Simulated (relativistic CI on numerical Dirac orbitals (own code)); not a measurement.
## Lr⁸⁶⁺: sensitivity of the levels to the model

Base calculation: Dirac-Coulomb-Breit CI, orbitals from a KLI potential per configuration, a model potential for QED, unscaled Slater integrals.

Configuration list (outside the closed core [Ne]): 3s²3p⁵, 3s²3p⁴3d, 3s3p⁶, 3s3p⁵3d, 3s3p⁴3d², 3p⁶3d, 3s²3p³3d4p, 3s²3p⁴4s, 3s²3p⁴4p, 3s3p⁴3d4s, 3p⁶4s, 3s²3p⁴4d, 3s²3p⁴4f, 3p⁶4p, 3s3p⁵4s, 3s3p⁵4p, 3p⁵3d4p, 3s3p⁵4d, 3s3p⁵4f, 3s²3p⁴5s, 3s²3p³4s4p, 3s²3p⁴5p, 3s²3p⁴5d, 3s²3p⁴5f, 3s²3p⁴5g, 3s3p⁴4s², 3s3p⁵5s, 3s²3p⁴6s, 3s²3p³3d², 3s²3p²3d³, 3s3p³3d³, 3s²3p²3d²4s, 3s²3p²3d²4p, 3s²3p²3d²4d, 3p⁵3d², 3p⁴3d³, 3p⁴3d²4s, 3p⁴3d²4p, 3p⁴3d²4d, 3s²3p³3d4s, 3s3p³3d²4s, 3s²3p²3d4s², 3s²3p²3d4s4p, 3s²3p²3d4s4d, 3p⁵3d4s, 3p⁴3d4s², 3p⁴3d4s4p, 3p⁴3d4s4d, 3s²3p³4s², 3s3p³3d4s², 3s²3p²4s²4p, 3s²3p²4s²4d, 3s²3p³4p², 3s²3p²3d4p², 3s3p³3d4p², 3s²3p²4s4p², 3s²3p²4p³, 3s²3p²4p²4d. Double excitations out of closed p, d and f shells are left out; levels of such configurations are missing from the list, as are those of other unlisted configurations, and high levels can miss mixing partners. These lack a partner that the ground configuration has and come out too high: 3s²3p⁴4f, 3s3p⁵4p, 3s3p⁵4d, 3s3p⁵4f, 3s²3p⁴5s.

Variants: (1) QED terms removed. Shifts of the energy above 3s²3p⁵ ²P°3/2, in eV, for the lowest level and the first level of each name with at least 55 % of one term (blank where a level changes its place among those of its configuration and J or its character, or is not in the variant):

| Level | Base | Δ(1) |
| --- | --- | --- |
| 3s²3p⁵ ²P°3/2 | 0.00 | 0.00 |
| 3s²3p⁴3d ⁴F9/2 | 730.76 | +3.36 |
| 3s²3p⁴3d ²P1/2 | 746.74 | +3.38 |
| 3s²3p⁴3d ²D5/2 | 776.88 | +3.38 |
| 3s²3p⁵ ²P°1/2 | 1843.76 | +0.19 |
| 3s²3p⁴3d ⁴D1/2 | 2193.43 | +6.59 |

At this charge energies of transitions that change n are usually good to better than 1 %, and those within a shell (Δn = 0) to a few per cent.

Ionisation energy from the two ground configurations alone: base 12890.4 eV; QED terms removed 12894 eV. The NIST ASD value (theoretical) is 12890 eV.

LS names give the leading component of a level, which can be under half, so a name can repeat, a term be missing and a line seem to break the LS rules.

Of two timed runs behind this, the shorter needed 12 s of wall time and the longer 15 s, on one thread of Arm Neoverse V1. The hosts were shared with other jobs, which can slow a run.
